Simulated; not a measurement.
Results at the PBE0-D4/def2-TZVP geometry: HOMO energy (ωB97M-V/def2-TZVPP) -9.37 eV; LUMO energy (PBE0/def2-TZVPP) -0.93 eV; HOMO energy (PBE/def2-TZVPP) -5.75 eV.

Each molecule was computed in one conformer, which needn't be the lowest.

**Question.** Which molecule gave them?
A. `OC[SiH2]CCl`
B. `S=C[CH2][GeH3]`
C. `N[SiH2]B(O)Cl`
D. `O=C1CBO1`

**Answer.** C. The others give `OC[SiH2]CCl`: -9.85, -0.02, -5.95; `S=C[CH2][GeH3]`: -8.61, -2.09, -5.16; `O=C1CBO1`: -10.94, -1.12, -7.01.

Wall times of runs on species here: PBE0-D4/def2-TZVP vibrational analysis (3 runs), 1.8 to 2.5 min each. They ran on 2 to 4 threads of Arm Neoverse V2 (where recorded). Some shared hosts; development build.
